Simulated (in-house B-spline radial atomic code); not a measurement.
Atomic self-consistent-field run: Am²⁺. Method: Dirac-Kohn-Sham relativistic LDA, spherical fractional occupations, Fermi nucleus of rms radius 5.9048 fm. Calculated with an all-electron radial atomic-structure program (B-spline basis).

Command:
```bash
python run_scf.py task.json out
```
Settings (nuclear radius in fm, mass in u):
```
Z                95
configuration    [Rn] 5f7
hamiltonian      dirac
method           lda_x_rel,vwn
spin_polarised   False
nucleus          fermi
rms_radius       5.9048
atomic_mass      243.06138
speed_of_light   137.035999084
```

Output (hartree, bohr):
```
 radial grid: 80 intervals, B-splines of order 8, outer radius 60 bohr

 iter        energy (Eh)    residual
    1      -30384.595391    2.61e+00
    2      -30395.235140    5.90e-01
    3      -30403.641221    1.42e-01
    4      -30404.203541    4.05e-02
    5      -30404.253541    2.61e-02
    6      -30404.269121    7.68e-03
    7      -30404.269527    6.05e-03
    8      -30404.271535    6.45e-04
    9      -30404.271552    1.75e-05
   10      -30404.271552    6.60e-07

 total energy                    -30404.27155
 kinetic                           37653.6251
 electron-nucleus                 -78905.0681
 Hartree                           11262.9345
 exchange-correlation               -415.7630

 first-order corrections (not in the total)
   Gaunt                            46.8678
   retardation                      -4.9349
   frequency dependence             -1.1460
   self-energy                      38.6092
   Uehling                         -10.0948
   Wichmann-Kroll                    0.5579
   recoil                            0.0384

 orbital      occ     eigenvalue          <r>       <r^2>       <1/r>       r_max    small
 1s1/2      2.000     -4560.2421    0.0130887  0.00024162     129.003    0.007713  1.36e-01
 2s1/2      2.000      -863.3870    0.0540641  0.00353615     32.8659     0.04647  3.23e-02
 2p1/2      2.000      -834.7797    0.0435646  0.00241638     32.8463     0.03285  3.25e-02
 2p3/2      4.000      -672.3163    0.0541455  0.00357428     23.5753     0.04213  2.72e-02
 3s1/2      2.000      -220.7097     0.140821   0.0228604     11.9336      0.1312  1.12e-02
 3p1/2      2.000      -207.4218     0.131928   0.0204332     11.8519      0.1211  1.11e-02
 3p3/2      4.000      -169.6195     0.150914   0.0264913     9.38945      0.1395  9.55e-03
 3d3/2      4.000      -148.4096     0.129769   0.0197624     9.30183      0.1069  9.46e-03
 3d5/2      6.000      -140.8252     0.135338   0.0213671     8.81879      0.1117  9.07e-03
 4s1/2      2.000       -57.5904     0.305017    0.105199      5.1273      0.2913  4.11e-03
 4p1/2      2.000       -51.4876     0.302492    0.104317     5.02239      0.2867  4.01e-03
 4p3/2      4.000       -41.4549       0.3397    0.131086     4.17176      0.3221  3.40e-03
 4d3/2      4.000       -31.6847     0.334718    0.129097     4.00047      0.3089  3.19e-03
 4d5/2      6.000       -29.8469     0.345701    0.137464     3.82989       0.319  3.04e-03
 5s1/2      2.000       -13.3171     0.628407    0.441764     2.30466      0.5993  1.37e-03
 5p1/2      2.000       -10.8719     0.650598    0.475645     2.19477       0.614  1.27e-03
 5p3/2      4.000        -8.3867     0.730394      0.5991     1.87304      0.6865  1.05e-03
 4f5/2      6.000       -16.9193      0.33148      0.1283      3.5796      0.2686  2.71e-03
 4f7/2      8.000       -16.4249     0.336821    0.132315      3.5155       0.273  2.65e-03
 5d3/2      4.000        -4.7850     0.809801    0.745317     1.65293      0.7351  8.51e-04
 5d5/2      6.000        -4.4130     0.838017     0.79823     1.58622      0.7587  8.01e-04
 6s1/2      2.000        -2.3518      1.39302     2.16965    0.960528       1.271  3.27e-04
 6p1/2      2.000        -1.6416      1.55691      2.7275    0.849049       1.384  2.60e-04
 6p3/2      4.000        -1.2520      1.80859     3.68224    0.712315       1.591  1.91e-04
 5f5/2      3.000        -0.6227       1.3012     2.10213     1.03752      0.9491  3.73e-04
 5f7/2      4.000        -0.5793      1.34677     2.26429     1.00504      0.9691  3.53e-04
```

Run time, properties included: 4.5 s on 1 thread of Arm Neoverse N1 (shared host).

For the Dirac Hamiltonian the kinetic term is c α·p + (β - 1)c².
